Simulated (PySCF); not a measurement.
A PySCF script (with the pyscf-properties extension) for the NMR shieldings of `InChI=1S/C4H12Cl2GeSi/c1-4(7,8)2-3(5)6/h3H,2H2,1,7-8H3/t4-/m1/s1`, on a GFN2-xTB geometry:

```python
import basis_set_exchange as bse
import numpy as np
from pyscf import gto, dft
from pyscf.prop import nmr

atoms = """
C    -1.670197   -0.563046   -0.745824
C    -0.392449   -0.034400   -0.087117
Si   -0.720341    0.138376    1.789782
Ge   -0.081980    1.786372   -0.872583
C     0.712799   -1.018901   -0.469136
C     2.087399   -0.813401    0.133209
Cl    2.120221   -1.252773    1.856530
Cl    2.625341    0.857682   -0.048014
H    -2.509588    0.101559   -0.552055
H    -1.545732   -0.640016   -1.828533
H    -1.927367   -1.552976   -0.367056
H     0.302904    0.945049    2.449518
H    -1.997465    0.848668    1.908559
H    -0.857021   -1.199913    2.365015
H     0.541218    2.834300   -0.005809
H     0.669127    1.704603   -2.173283
H    -1.435167    2.344799   -1.239753
H     0.400086   -2.034246   -0.200905
H     0.840758   -0.995922   -1.559314
H     2.832307   -1.445136   -0.356269
"""
names = dict.fromkeys(["C", "Si", "Ge", "Cl", "H"], "pcSseg-1")
basis = {el: gto.basis.parse(bse.get_basis(n, elements=[el], fmt="nwchem")) for el, n in names.items()}
mol = gto.M(atom=atoms, basis=basis, charge=0, verbose=0)
mf = dft.RKS(mol, xc="PBE0")
mf.grids.level = 2
mf.grids.alignment = dft.numint.BLKSIZE   # the property module wants whole blocks of grid points
mf.conv_tol = 1e-9
mf.kernel()

calc = nmr.RKS(mf)   # GIAO
C = mf.mo_coeff
Co = C[:, mf.mo_occ > 0]
resp = mf.gen_response(singlet=True, hermi=2)
def vind(x):   # induced exchange potential for any number of trial vectors
    d = np.einsum("pi,xij,qj->xpq", C, 2 * x.reshape(-1, C.shape[1], Co.shape[1]), Co, optimize=True)
    return np.einsum("xpq,pi,qj->xij", resp(d - d.transpose(0, 2, 1)), C, Co, optimize=True).ravel()
mo1, _ = nmr.rhf.solve_mo1(calc, with_cphf=vind)
sigma = calc.kernel(mo1)
for i, s in enumerate(sigma):   # ppm
    print("%2d %-2s %9.2f" % (i, mol.atom_pure_symbol(i), np.trace(s) / 3))
```

**Question.** What does it print?

**Answer.** 
```
 0 C     158.65
 1 C     175.08
 2 Si    406.86
 3 Ge   1494.20
 4 C     130.39
 5 C      98.32
 6 Cl    656.85
 7 Cl    687.03
 8 H      30.22
 9 H      30.32
10 H      30.42
11 H      27.09
12 H      27.87
13 H      27.54
14 H      27.35
15 H      27.79
16 H      28.12
17 H      29.58
18 H      29.26
19 H      25.38
```

These numbers come from an equivalent density-fitted implementation of the same equations, which agrees with the script to about 0.01 ppm for H and up to a few tenths of a ppm for heavy atoms, so last digits may differ.

Relativistic effects, spin–orbit coupling among them, are left out; they matter for Ge and for the light atoms bonded to it.

Size and cost of the density-fitted run: 241 basis functions, 2.4 min wall time on 1 thread of an Arm Neoverse N1, shared host; peak memory 1.1 GiB.
